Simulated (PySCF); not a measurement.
Field gradients from PBE0/pcSseg-1 densities (PySCF, non-relativistic) at GFN2-xTB geometries, isolated species, one conformer each; χzz is the principal value of largest magnitude, with Q(14N) = 0.02044 b, Q(17O) = −0.0256 b. GFN2-xTB bond lengths can be off by several hundredths of an ångström, more for odd bonds, and the gradients follow them. The basis is small and wasn't made for field gradients, so the couplings can be 20 % off.

(1) Rank these 14N sites by the size of the quadrupole coupling, smallest first.
A. The nitrile nitrogen of `CC#CP(CC)CCC#N`
B. The aniline-type nitrogen of `Cc1cccpc1N(C)C`
C. The pyridine-type nitrogen of `Cc1cnc(C(C)C)pc1`
D. The pyrrole-type nitrogen of `C=CCn1cc(C)pc1C`
E. The aniline-type nitrogen of `Cc1cpccc1N(C)C`
F. The nitrile nitrogen of `N#C[C@H]([SiH3])[SiH]([SiH3])[SiH3]`

(2) Rank these 17O sites by the size of the quadrupole coupling, smallest first.
A. The amide oxygen of `NC(=O)C#CC(F)F`
B. O6 (amide oxygen) in `[CH2:1]=[CH:2][CH2:3][NH:4][C:5](=[O:6])[CH2:7][O:8][CH3:9]`
C. O1 (oxygen bonded to C) in `[O:1]=[C:2]=[C:3]([Cl:4])[CH2:5][C:6](=[O:7])[SiH3:8]`

Answers

(1) D (2.942 MHz), F (4.386 MHz), A (4.604 MHz), C (5.430 MHz), B (5.883 MHz), E (6.212 MHz).

(2) C (7.373 MHz), B (9.342 MHz), A (9.807 MHz).

All sites together:

```tsv
nucleus	site	Vzz (au)	η	χzz (MHz)
14N	the aniline-type nitrogen of Cc1cccpc1N(C)C	-1.225	0.03	-5.883
14N	the pyridine-type nitrogen of Cc1cnc(C(C)C)pc1	-1.131	0.39	-5.430
14N	the nitrile nitrogen of N#C[C@H]([SiH3])[SiH]([SiH3])[SiH3]	-0.913	0.11	-4.386
14N	the nitrile nitrogen of CC#CP(CC)CCC#N	-0.959	0.02	-4.604
14N	the pyrrole-type nitrogen of C=CCn1cc(C)pc1C	-0.613	0.29	-2.942
14N	the aniline-type nitrogen of Cc1cpccc1N(C)C	-1.293	0.01	-6.212
17O	the amide oxygen of NC(=O)C#CC(F)F	-1.630	0.00	9.807
17O	O1 (oxygen bonded to C) in [O:1]=[C:2]=[C:3]([Cl:4])[CH2:5][C:6](=[O:7])[SiH3:8]	-1.226	0.51	7.373
17O	O6 (amide oxygen) in [CH2:1]=[CH:2][CH2:3][NH:4][C:5](=[O:6])[CH2:7][O:8][CH3:9]	-1.553	0.07	9.342
```

Timing: 9 timed runs behind this (PBE0/pcSseg-1 NMR shielding; inputs of 11 to 22 atoms) took 24 s to 2.1 min of wall time each (median 60 s), on one thread of various AMD EPYC, Arm Neoverse and Intel Xeon processors (where recorded). Some hosts were shared with other jobs.
